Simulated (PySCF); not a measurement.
Zr(CCH)4, C8H4Zr (singlet state).
Geometry (PBE0-D3(BJ)/def2-SVP, Å), atoms numbered from 1 in this order:
```
atom  x, y, z in Å
Zr1   -0.0240    0.0010    0.0019
C2     0.0099   -0.0113    2.1721
C3     0.0435   -0.0186    3.3996
H4     0.0762   -0.0256    4.4764
C5     2.0186   -0.0110   -0.7273
C6     3.1767   -0.0179   -1.1356
H7     4.1933   -0.0262   -1.4922
C8    -1.0379    1.7849   -0.7092
C9    -1.5996    2.8010   -1.1094
H10   -2.0916    3.6922   -1.4619
C11   -1.0415   -1.7727   -0.7268
C12   -1.6012   -2.7814   -1.1481
H13   -2.0917   -3.6666   -1.5173
```

The closed-shell ground state was solved at several levels (PySCF, density fitting, gas phase). Atoms past krypton carry effective core potentials; spin–orbit coupling is left out.

```csv
level,basis functions,total energy (Eh),HOMO (eV),LUMO (eV),gap (eV),dipole (D)
B3LYP/def2-SVPD,226,-353.8676,-7.87,-2.91,4.96,0.05
PBE0/pcSseg-1 (def2-TZVP on Zr),196,-353.6345,-8.12,-2.79,5.33,0.05
```

(1) Estimate the row for KT2/pcSseg-1 (def2-TZVP on Zr), a basis of 196 functions; the other rows only guide the guess.

(2) Over all these levels, which gives the widest orbital gap and which the narrowest?

(3) How far do the dipole and the HOMO energy spread over the levels?

## Answers

(1) Total energy -359.8269 Eh, HOMO -6.96 eV, LUMO -3.65 eV, gap 3.31 eV, dipole 0.06 D.

(2) PBE0/pcSseg-1 (def2-TZVP on Zr) (global hybrid, 25 % exact exchange) has the widest, 5.33 eV, and KT2/pcSseg-1 (def2-TZVP on Zr) (GGA) the narrowest, 3.31 eV. The two share the basis. From the narrowest to the widest the HOMO moves by -1.16 eV and the LUMO by +0.86 eV.

(3) The dipole runs from 0.05 to 0.06 D (mean 0.05 D) and the HOMO from -8.12 to -6.96 eV.

Wall time of the runs with 13 atoms in the input: PBE0/pcSseg-1 Zr:def2-TZVP NMR shielding, 1.8 min; KT2/pcSseg-1 Zr:def2-TZVP NMR shielding, 2.4 min; TDDFT B3LYP/def2-SVPD, 7.7 min. They ran on one thread of Intel Xeon at 2.5 GHz. The times give a sense of scale, and aren't a controlled comparison. The hosts were shared with other jobs.
